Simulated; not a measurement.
# Nudged elastic band run: CH₆AlBr

The input (input.yaml):

```yaml
crystal:
  periodic: [false, false, false]
  atoms:
    - { symbol: Al, position_ang: [-0.004663, -0.008212, 0.263534] }
    - { symbol: C, position_ang: [0.03639, 0.336551, 2.214058] }
    - { symbol: H, position_ang: [-0.90841, 0.054696, 2.726189] }
    - { symbol: H, position_ang: [0.881136, -0.169962, 2.728224] }
    - { symbol: H, position_ang: [0.173138, 1.426279, 2.394984] }
    - { symbol: H, position_ang: [1.374058, -0.117614, -0.555571] }
    - { symbol: H, position_ang: [-1.367484, 0.221126, -0.557352] }
    - { symbol: Br, position_ang: [-0.353009, -2.839289, 0.561755] }
    - { symbol: H, position_ang: [-0.355356, -2.752275, 1.999677] }
basis:
  gaussian: { orbitals: def2-SVP }
hamiltonian:
  xc: pbe
neb:
  order_check: false
  images: 9
  f_tol: 0.05
  max_iterations: 60
  final_atoms:
    - { symbol: Al, position_ang: [-0.08859037, -0.67540168, -0.20578927] }
    - { symbol: C, position_ang: [-0.01534794, -0.05519551, 2.56949388] }
    - { symbol: H, position_ang: [-0.92893391, 0.15992631, 3.1526795] }
    - { symbol: H, position_ang: [0.87120073, -0.11700549, 3.2267126] }
    - { symbol: H, position_ang: [0.14513447, 0.7663154, 1.84305418] }
    - { symbol: H, position_ang: [1.38990526, -0.1116776, -0.37580029] }
    - { symbol: H, position_ang: [-1.41473252, 0.1929817, -0.34685339] }
    - { symbol: Br, position_ang: [-0.33760513, -2.95536869, -0.17971296] }
    - { symbol: H, position_ang: [-0.14523059, -1.05327443, 2.09171376] }
  initial_path:
    images:
      - { positions_ang: [[-0.004663, -0.008212, 0.263534], [0.03639, 0.336551, 2.214058], [-0.90841, 0.054696, 2.726189], [0.881136, -0.169962, 2.728224], [0.173138, 1.426279, 2.394984], [1.374058, -0.117614, -0.555571], [-1.367484, 0.221126, -0.557352], [-0.353009, -2.839289, 0.561755], [-0.355356, -2.752275, 1.999677]] }
      - { positions_ang: [[-0.00396478, -0.01066138, 0.20951475], [0.02958711, 0.2723454, 2.2338776], [-0.92617885, -0.01342958, 2.71893233], [0.85874107, -0.27421955, 2.72127748], [0.18589421, 1.34922109, 2.4494744], [1.36897267, -0.10113255, -0.60215528], [-1.36465929, 0.17091963, -0.60277012], [-0.35278791, -2.78231395, 0.62698058], [-0.31980424, -2.45942911, 2.02036626]] }
      - { positions_ang: [[-0.00326655, -0.01311077, 0.1554955], [0.02278422, 0.2081398, 2.2536972], [-0.94394769, -0.08155516, 2.71167566], [0.83634614, -0.3784771, 2.71433095], [0.19865042, 1.27216317, 2.50396479], [1.36388733, -0.08465109, -0.64873956], [-1.36183457, 0.12071326, -0.64818824], [-0.35256682, -2.7253389, 0.69220617], [-0.28425248, -2.16658322, 2.04105553]] }
      - { positions_ang: [[-0.00256833, -0.01556015, 0.10147626], [0.01598133, 0.1439342, 2.2735168], [-0.96171654, -0.14968074, 2.70441899], [0.81395122, -0.48273465, 2.70738443], [0.21140664, 1.19510526, 2.55845519], [1.358802, -0.06816964, -0.69532384], [-1.35900986, 0.0705069, -0.69360637], [-0.35234573, -2.66836384, 0.75743175], [-0.24870072, -1.87373733, 2.06174479]] }
      - { positions_ang: [[-0.00187011, -0.01800953, 0.04745701], [0.00917844, 0.07972861, 2.2933364], [-0.97948538, -0.21780632, 2.69716232], [0.79155629, -0.5869922, 2.70043791], [0.22416285, 1.11804734, 2.61294558], [1.35371666, -0.05168818, -0.74190813], [-1.35618515, 0.02030053, -0.73902449], [-0.35212465, -2.61138879, 0.82265734], [-0.21314896, -1.58089144, 2.08243405]] }
      - { positions_ang: [[-0.00117188, -0.02045892, -0.00656224], [0.00237555, 0.01552301, 2.313156], [-0.99725423, -0.2859319, 2.68990565], [0.76916136, -0.69124975, 2.69349138], [0.23691906, 1.04098943, 2.66743598], [1.34863133, -0.03520673, -0.78849241], [-1.35336043, -0.02990584, -0.78444261], [-0.35190356, -2.55441374, 0.88788292], [-0.1775972, -1.28804555, 2.10312331]] }
      - { positions_ang: [[-0.01865558, -0.15144747, -0.04640764], [-0.00116915, 0.0013793, 2.36442358], [-0.98359016, -0.19676026, 2.78246042], [0.78956923, -0.5764009, 2.80013563], [0.21856214, 0.98605462, 2.50255962], [1.35688612, -0.0505009, -0.70595398], [-1.36563485, 0.01467167, -0.69692477], [-0.34904387, -2.63460473, 0.67436375], [-0.17112387, -1.24109133, 2.1008414]] }
      - { positions_ang: [[-0.03613928, -0.28243602, -0.08625305], [-0.00471385, -0.0127644, 2.41569115], [-0.9699261, -0.10758862, 2.87501519], [0.80997711, -0.46155205, 2.90677987], [0.20020522, 0.93111981, 2.33768326], [1.3651409, -0.06579508, -0.62341556], [-1.37790927, 0.05924917, -0.60940692], [-0.34618419, -2.71479572, 0.46084457], [-0.16465055, -1.1941371, 2.09855949]] }
      - { positions_ang: [[-0.05362297, -0.41342457, -0.12609846], [-0.00825855, -0.0269081, 2.46695873], [-0.95626204, -0.01841698, 2.96756996], [0.83038498, -0.3467032, 3.01342411], [0.18184831, 0.87618501, 2.1728069], [1.37339569, -0.08108925, -0.54087714], [-1.39018369, 0.10382668, -0.52188908], [-0.3433245, -2.79498671, 0.24732539], [-0.15817723, -1.14718288, 2.09627758]] }
      - { positions_ang: [[-0.07110667, -0.54441313, -0.16594386], [-0.01180324, -0.0410518, 2.5182263], [-0.94259797, 0.07075466, 3.06012473], [0.85079286, -0.23185434, 3.12006836], [0.16349139, 0.8212502, 2.00793054], [1.38165047, -0.09638343, -0.45833871], [-1.40245811, 0.14840419, -0.43437124], [-0.34046482, -2.8751777, 0.03380621], [-0.15170391, -1.10022866, 2.09399567]] }
      - { positions_ang: [[-0.08859037, -0.67540168, -0.20578927], [-0.01534794, -0.05519551, 2.56949388], [-0.92893391, 0.15992631, 3.1526795], [0.87120073, -0.11700549, 3.2267126], [0.14513447, 0.7663154, 1.84305418], [1.38990526, -0.1116776, -0.37580029], [-1.41473252, 0.1929817, -0.34685339], [-0.33760513, -2.95536869, -0.17971296], [-0.14523059, -1.05327443, 2.09171376]] }
```

Run as:

```bash
$ dft run input.yaml --threads 2 --pin off --max-ram 3072MiB --backend cpu --events-out ev --progress --plain --runs-dir out
```

Output, in part (warnings, iteration lines, the closing report on the highest movable image, with atoms numbered from 0):

```
NEB end point (image 0): max|allowed force component| = 2.382e-2 eV/Å (the criterion of neb.relax_end_points is 1.000e-2)
NEB end point (image 10): max|allowed force component| = 2.263e-2 eV/Å (the criterion of neb.relax_end_points is 1.000e-2)
NEB iter   1: max|band force component| = 7.591e0 eV/Å  barrier→ = 1.3373 eV  barrier← = 2.9150 eV  Δτ_max = 0.2000 Å  (286 SCF iters)
NEB iter   2: max|band force component| = 2.232e0 eV/Å  barrier→ = 0.4427 eV  barrier← = 2.0203 eV  Δτ_max = 0.2000 Å  (257 SCF iters)
NEB iter   3: max|band force component| = 1.561e0 eV/Å  barrier→ = 0.1285 eV  barrier← = 1.7061 eV  Δτ_max = 0.1108 Å  (242 SCF iters)
NEB iter   4: max|band force component| = 6.896e-1 eV/Å  barrier→ = 0.1025 eV  barrier← = 1.6801 eV  Δτ_max = 0.0518 Å  (240 SCF iters)
NEB iter   5: max|band force component| = 1.779e-1 eV/Å  barrier→ = 0.0972 eV  barrier← = 1.6748 eV  CI = image 4  Δτ_max = 0.0386 Å  (249 SCF iters)
NEB iter   6: max|band force component| = 1.992e-1 eV/Å  barrier→ = 0.0984 eV  barrier← = 1.6760 eV  CI = image 4  Δτ_max = 0.0194 Å  (248 SCF iters)
NEB iter   7: max|band force component| = 1.415e-1 eV/Å  barrier→ = 0.0980 eV  barrier← = 1.6756 eV  CI = image 4  Δτ_max = 0.0101 Å  (231 SCF iters)
NEB iter   8: max|band force component| = 3.515e-2 eV/Å  barrier→ = 0.0979 eV  barrier← = 1.6756 eV  CI = image 4  Δτ_max = 0.0000 Å  (492 SCF iters)
Total energy: -77750.18616860 eV, -2857.2666407270 hartree
Atom 0 at    -0.030904    -0.145515     0.237622 Å, force     0.001970    -0.002410    -0.003473 eV/Å
Atom 1 at    -0.010670     0.085377     2.243004 Å, force     0.003961    -0.003143    -0.002694 eV/Å
Atom 2 at    -0.971238    -0.058128     2.779586 Å, force    -0.001117     0.000566     0.003554 eV/Å
Atom 3 at     0.806354    -0.376814     2.836629 Å, force     0.001302    -0.000111     0.001631 eV/Å
Atom 4 at     0.196141     1.182484     2.291135 Å, force    -0.004849     0.000126    -0.000041 eV/Å
Atom 5 at     1.390902    -0.102527    -0.492719 Å, force     0.000851    -0.001728     0.000055 eV/Å
Atom 6 at    -1.406951     0.203356    -0.497651 Å, force    -0.002070     0.002275    -0.000492 eV/Å
Atom 7 at    -0.319441    -2.881256     0.698135 Å, force    -0.000170    -0.003954    -0.007304 eV/Å
Atom 8 at    -0.178394    -1.755677     1.679757 Å, force     0.000122     0.008379     0.008764 eV/Å
Dipole moment:    -0.001628    -0.048422     0.315497 e Å
```

The forces met the threshold. A vibrational analysis at the climbing image gives one clearly imaginary mode, 183i cm⁻¹: a first-order saddle point. The orbitals stay closed-shell, which can raise the energy where a bond breaks towards radicals; this wasn't checked here.

Final band (atoms are numbered from 1 in the order of the input):

```
image  path coordinate (Å)  energy (eV)  Al1–C2 (Å)  Br8–H9 (Å)  Al1–Br8 (Å)
    0                 0.00        0.000        1.98        1.44         2.87
    1                 0.31        0.009        1.98        1.44         2.85
    2                 0.63        0.044        1.99        1.44         2.86
    3                 0.94        0.083        2.00        1.46         2.86
    4                 1.25        0.098        2.02        1.50         2.79
    5                 1.59        0.029        2.08        1.65         2.63
    6                 1.93       -0.450        2.19        1.91         2.51
    7                 2.26       -1.110        2.38        2.18         2.39
    8                 2.60       -1.435        2.58        2.43         2.33
    9                 2.94       -1.552        2.73        2.69         2.30
   10                 3.27       -1.578        2.84        2.97         2.29
```

Run time: 100 s on 2 threads of Arm Neoverse V2 (shared host), peak memory 0.14 GiB.
